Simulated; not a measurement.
All-electron atom: Th VI in [Hg] 6p5.

Method: Dirac Kohn-Sham, PBE, spin-unpolarised, spherical densities, finite nucleus; open shells are shared between the two j in proportion to 2j + 1; Fermi nuclear charge, rms radius 5.7848 fm; computed with a radial shooting solver on a logarithmic mesh with Libxc functionals.

Energy parts (eV):
total: -721577.09
kinetic: 872591.70
electron-nucleus: -1847733.85
Hartree: 266022.91
exchange-correlation: -12457.85

Orbitals (lengths in bohr, moments of r in powers of bohr; r(90%) holds 90 % of the orbital's charge):
orbital     occ.  eigenvalue (eV)  r(90%)  small-component weight
1s1/2          2        -109712.6  0.0261                1.21e-01
2s1/2          2        -20363.40  0.0924                2.84e-02
2p1/2          2        -19641.42  0.0801                2.85e-02
2p3/2          4        -16208.85  0.0933                2.43e-02
3s1/2          2        -5138.727   0.225                9.71e-03
3p1/2          2        -4806.672   0.216                9.67e-03
3p3/2          4        -4020.518   0.241                8.44e-03
3d3/2          4        -3483.663   0.216                8.33e-03
3d5/2          6        -3322.299   0.223                8.02e-03
4s1/2          2        -1327.459   0.475                3.49e-03
4p1/2          2        -1178.113   0.479                3.39e-03
4p3/2          4        -975.4882   0.529                2.92e-03
4d3/2          4        -734.5649   0.540                2.71e-03
4d5/2          6        -697.0718   0.556                2.59e-03
4f5/2          6        -381.1022   0.572                2.25e-03
4f7/2          8        -371.5416   0.580                2.20e-03
5s1/2          2        -329.0653   0.986                1.09e-03
5p1/2          2        -272.0616    1.04                1.00e-03
5p3/2          4        -225.5509    1.15                8.43e-04
5d3/2          4        -141.6735    1.32                6.60e-04
5d5/2          6        -134.7866    1.37                6.27e-04
6s1/2          2         -90.8856    2.11                2.84e-04
6p1/2    1.66667         -73.6319    2.33                2.37e-04
6p3/2    3.33333         -64.6865    2.57                1.98e-04

The highest occupied level is 6p3/2 at -64.686 eV. The density falls to 0.001 e/bohr^3 at r = 3.37 bohr. For comparison, the ionisation energy in NIST's Atomic Spectra Database is 69 eV (theoretical). In exact Kohn-Sham theory the highest level is minus the ionisation energy, but local and semilocal functionals leave it too shallow, through self-interaction and a potential that decays too fast; potentials with the right tail come closer. Summed over all electrons, <r^2> = 42.65 bohr^2, which gives a Langevin (diamagnetic) susceptibility term of -33.8 x 10^-6 cm^3/mol.

Beside tabulated values, note that spin-unpolarised runs miss the spin-polarisation part of the exchange energy of open shells.

Cost: the calculation behind this took 0.13 s (wall time) on one thread (processor not recorded).
